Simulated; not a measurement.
Results of a calculation; reference values are marked as such.
Species: Fr XXXII. Configuration: [Kr] 4d10 4f10.

Code: a radial shooting solver on a logarithmic mesh with Libxc functionals. Model: non-relativistic Kohn-Sham, TPSS, spin-polarised, spherical densities, point nucleus; open shells are filled with parallel spins first (spin-orbit coupling, left out, can overturn this in heavy ions); meta-GGA in the generalised Kohn-Sham scheme; relativity is left out, which matters for an element this heavy.

Energy parts (eV):
| part | energy |
|---|---|
| total | -599087.96 |
| kinetic | 598994.42 |
| electron-nucleus | -1366058.97 |
| Hartree | 177758.09 |
| exchange-correlation | -9781.50 |

Orbitals (lengths in bohr, moments of r in powers of bohr):
| orbital | occ. | eigenvalue (eV) | <r^4> |
|---|---|---|---|
| 1s up | 1 | -90443.97 | 4.104e-07 |
| 1s down | 1 | -90443.98 | 4.104e-07 |
| 2s up | 1 | -16286.59 | 0.00006485 |
| 2s down | 1 | -16286.42 | 0.00006484 |
| 2p up | 3 | -15753.82 | 0.00004036 |
| 2p down | 3 | -15753.71 | 0.00004036 |
| 3s up | 1 | -4729.599 | 0.002101 |
| 3s down | 1 | -4723.779 | 0.002096 |
| 3p up | 3 | -4473.958 | 0.001834 |
| 3p down | 3 | -4468.682 | 0.001829 |
| 3d up | 5 | -3999.138 | 0.001186 |
| 3d down | 5 | -3995.305 | 0.001181 |
| 4s up | 1 | -1805.401 | 0.03762 |
| 4s down | 1 | -1798.990 | 0.03778 |
| 4p up | 3 | -1689.073 | 0.03837 |
| 4p down | 3 | -1682.539 | 0.03857 |
| 4d up | 5 | -1475.048 | 0.03872 |
| 4d down | 5 | -1468.114 | 0.03902 |
| 4f up | 7 | -1186.657 | 0.03497 |
| 4f down | 3 | -1178.549 | 0.03551 |

The highest occupied level is 4f down at -1178.5 eV. The spin density at the nucleus is -6.06 e/bohr^3 (1s 0.01, 2s -1.18, 3s -11.72, 4s 6.84). For comparison, the ionisation energy in NIST's Atomic Spectra Database is 1180 eV (theoretical). In exact Kohn-Sham theory the highest level is minus the ionisation energy, but local and semilocal functionals leave it too shallow, through self-interaction and a potential that decays too fast; potentials with the right tail come closer. Virial ratio -V/T = 2.00016.

Timing: the run behind this took 0.17 s (wall time) on one thread (processor not recorded).
